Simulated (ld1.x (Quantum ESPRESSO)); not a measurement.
**Transferability test, PAW potential for La**

| Item | Value |
| --- | --- |
| Element | La (Z = 57) |
| Generator | ld1.x (Quantum ESPRESSO) 7.5 |
| Type | PAW |
| Functional | PBE |
| Relativity | scalar-relativistic |
| Frozen core | [Kr] 4d10 |
| Valence charge | 11 |
| Reference configuration | 4f0 5s2 5p6 5d1 6s1 6p0 (charge +1) |
| Partial waves | 5s (bound): rcut 2.05, rcutus 2.80 bohr; 6s (bound): rcut 2.05, rcutus 2.80 bohr; 5p (bound): rcut 2.75, rcutus 3.30 bohr; 6p (bound, empty): rcut 2.75, rcutus 3.30 bohr; 5d (bound): rcut 2.75, rcutus 3.85 bohr; 5d channel at 4.4 Ry: rcut 2.75, rcutus 3.85 bohr; 4f (bound, empty): rcut 1.50, rcutus 1.85 bohr; 4f channel at 0.1 Ry: rcut 1.50, rcutus 1.85 bohr |
| Local potential | all-electron potential smoothed inside 2.15 bohr (lloc = -1) |
| Core correction | Bessel-smoothed model core inside 1.70 bohr |
| Augmentation charge | PSQ, inside the norm-conserving radii |

Energies are relative to the spin-unpolarised reference configuration 4f0 5s2 5p6 5d1 6s1 6p0; without spin polarisation the order of configurations can differ from experiment. Not all tests gave a result: test run stopped at test 5 of 7 (negative rho), 1 before it not solved. Left out of the table: 4f0 5s2 5p6 5d0 6s0 6p0 (solver errors, printed error -438 eV).

Its overlap operator is not positive definite in a basis up to 400 Ry (lowest eigenvalue p -0.25), so the file is unfit for use: the generalised eigenproblem breaks down once the basis is large enough, and its test numbers describe a broken file.

```tsv
valence configuration	charge	ΔE all-electron (eV)	error AE − PS (meV)
4f0 5s2 5p6 5d1 6s2 6p0	0	-5.966	+8.4
4f0 5s2 5p6 5d1 6s0 6p0	+2	10.889	+16
4f0 5s2 5p6 5d0 6s2 6p0	+1	0.419	+34
```

Levels in the configuration 4f0 5s2 5p6 5d1 6s0 6p0:

```tsv
level	all-electron (eV)	pseudo (eV)
5s	-51.522	-51.362
5p	-34.917	-34.783
5d	-14.698	-14.631
```

The ghost test of this file was not conclusive.

Time and hardware: the run behind this took 1.8 s (wall time) on one thread (processor not recorded).
